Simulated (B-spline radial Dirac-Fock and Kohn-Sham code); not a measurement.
# Hs⁴⁺ 5p1/2: cross section and angular parameters

System: Hs⁴⁺ in the configuration 1s2 2s2 2p6 3s2 3p6 3d10 4s2 4p6 4d10 4f14 5s2 5p6 5d10 5f14 6s2 6p6 6d4 (predicted ground configuration); threshold 600.3 eV (orbital energy of the model). Level of theory: Dirac-Hartree-Slater photoionisation with a Latter tail; cross sections with all multipoles, angular parameters from the dipole term and its interference with E2; a B-spline atomic structure program.

```
hν (eV)  σ (kb)       β      γ       δ
    803    22.9   0.492  0.172   0.052
   1000       ?       ?      ?       ?
   1050    12.1  -0.011  0.089   0.078
   1390    8.00   0.195  0.584   0.037
   1820    6.21   0.671  0.985  -0.007
   2000    5.74   0.830  1.052  -0.018
   2840    4.05   1.278  1.001  -0.040
 2984.4    3.84   1.324  0.963  -0.041
   4000    2.83   1.525  0.675  -0.040
   4500    2.49   1.580  0.549  -0.038
   5180    2.09   1.629  0.403  -0.035
   5740    1.83   1.656  0.304  -0.033
   6560    1.52   1.682  0.194  -0.031
 9251.7   0.912   1.710  0.038  -0.025
  12000   0.598   1.706  0.065  -0.022
  15000   0.405   1.689  0.194  -0.019
```

**Question.** Give the values at 1000 eV.

**Answer.** σ = 13.3 kb, β = 0.024, γ = 0.047, δ = 0.079.

Values without a named source are computed, but for edge energies of neutral atoms, which are taken from tables.
